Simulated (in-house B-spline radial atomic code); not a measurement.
# RPA and G0W0 on Hartree-Fock: Fl3+

Configuration [Rn] 5f14 6d10 7s1, highest spin, mean-field start Hartree-Fock. Computed with an all-electron radial atomic-structure program (B-spline basis): all electrons, scalar-relativistic (spin-free one-electron X2C), finite nucleus, each spin shell either full or empty, empty states to l = 9 with an (l + 1/2)⁻⁴ tail; G0W0 by contour deformation at full frequency.

The configuration is carried over from the isoelectronic series.

Without the two-electron picture change, the correlation of inner shells comes somewhat too large for so heavy an element.

RPA overbinds a lone outer s electron by self-correlation, and G0W0 tends to as well.

Command:
```bash
python run_gw.py task.json out
```
Settings (radii: box in bohr, nucleus in fm):
```
Z                        114
electrons                111
configuration            [Rn] 5f14 6d10 7s1
hamiltonian              x2c
method                   hf
lmax                     9
rms_radius               6.10357
spin_polarised           True
box_radius               14.14
intervals                67
```

Time taken, with all properties: 23 s on 1 thread of Arm Neoverse N1 (shared host).

Energies (hartree):

```tsv
term	value
mean-field total	-49344.60209
Hartree-Fock functional on these orbitals	-49344.60209
direct second order	-11.597
second-order exchange	2.8025
SOSEX correction	2.6854
```

Q: What is the RPA correlation energy, and what remains with SOSEX?

A: RPA gives -10.442 hartree (-2.56 eV per electron); RPA + SOSEX gives -7.7569, and the second-order doubles (MP2) -8.7942 hartree. SOSEX takes back 26 % of the RPA value.

Quasi-particle levels (eV):

| level | occupied | mean field | Σx - vxc | Σc | QP weight | G0W0 |
| --- | --- | --- | --- | --- | --- | --- |
| 7s up | yes | -44.86 | 0.00 | ? | ? | ? |
| 6d down | yes | -50.11 | 0.00 | -0.76 | 0.961 | -50.87 |
| 6d up | yes | -50.90 | 0.00 | -0.59 | 0.958 | -51.49 |
| 7s down | no | -32.92 | 0.00 | -2.37 | 0.971 | -35.28 |

G0W0 = mean field + (Σx - vxc) + Σc, with Σc (partial-wave tail included) taken at the quasi-particle energy. Only the outer levels were computed. Levels of low weight are left out.

Q: Where does G0W0 put 7s up?

A: At -46.47 eV, with Σc = -1.60 eV and a quasi-particle weight of 0.969.
